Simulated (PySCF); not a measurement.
# Finite-field polarisability of B⁺ (boron, charge +1)

[He] 2s2, closed-shell 1S. All numbers are calculated (PySCF 2.14, no relativity, point nucleus, in aug-cc-pwCVTZ). Frozen: 1s2. Energy changes in a uniform field (μhartree):

| axis | F (au) | HF | MP2 | CCSD | CCSD(T) |
| --- | --- | --- | --- | --- | --- |
| x | 0.0042 | -100.239 | -94.421 | -85.008 | -85.008 |
| x | 0.0084 | -401.013 | -377.750 | -340.122 | -340.122 |

Task: Derive α along x at CCSD(T) from the two fields.

Result: With ΔE = −αF²/2 − γF⁴/24, α = −(16 ΔE(F) − ΔE(2F))/(6F²) = 9.637 bohr³.

Task: And the mean polarisability at each level?

Result: HF 11.36, MP2 10.70, CCSD 9.637, CCSD(T) 9.637 bohr³.
